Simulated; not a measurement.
Results of a calculation; reference values are marked as such.
Lr2+, 101 electrons, occupied as [Rn] 5f14 7s1.

Code: a radial shooting solver on a logarithmic mesh with Libxc functionals. Model: Dirac Kohn-Sham, B86b exchange with PBE correlation, spin-unpolarised, spherical densities, point nucleus.

Energy parts (eV):
total: -1028236.22
kinetic: 1367588.37
electron-nucleus: -2754393.39
Hartree: 374820.78
exchange-correlation: -16251.98

Orbitals (lengths in bohr, moments of r in powers of bohr):
orbital  occ.  eigenvalue (eV)      <r^2>       <r^4>
1s1/2       2        -153875.2  0.0001856   1.033e-07
2s1/2       2        -30071.09   0.002683  0.00001316
2p1/2       2        -29071.50   0.001798   7.256e-06
2p3/2       4        -22224.17   0.002953  0.00001720
3s1/2       2        -7862.275    0.01751   0.0004694
3p1/2       2        -7413.479    0.01555   0.0003903
3p3/2       4        -5789.285    0.02157   0.0007289
3d3/2       4        -5122.792    0.01595   0.0004476
3d5/2       6        -4819.345    0.01750   0.0005295
4s1/2       2        -2140.571    0.07952    0.009046
4p1/2       2        -1932.954    0.07830    0.008974
4p3/2       4        -1486.224     0.1035     0.01552
4d3/2       4        -1170.659     0.1000     0.01527
4d5/2       6        -1093.074     0.1075     0.01758
4f5/2       6        -677.3216    0.09572     0.01575
4f7/2       8        -655.3951    0.09913     0.01683
5s1/2       2        -513.0343     0.3204      0.1432
5p1/2       2        -426.3107     0.3400      0.1639
5p3/2       4        -307.7433     0.4501      0.2881
5d3/2       4        -183.9353     0.5361      0.4303
5d5/2       6        -166.6425     0.5805      0.5062
5f5/2       6         -29.3746      1.148       2.720
5f7/2       8         -26.7167      1.234       3.225
6s1/2       2         -87.0182      1.538       3.407
6p1/2       2         -60.7129      1.898       5.378
6p3/2       4         -42.1016      2.790       11.79
7s1/2       1         -18.2897      9.944       143.4

The highest occupied level is 7s1/2 at -18.290 eV. Summed over all electrons, <r^2> = 56.97 bohr^2, which gives a Langevin (diamagnetic) susceptibility term of -45.1 x 10^-6 cm^3/mol.

Timing: the calculation behind this took 0.3 s on one thread (processor not recorded).
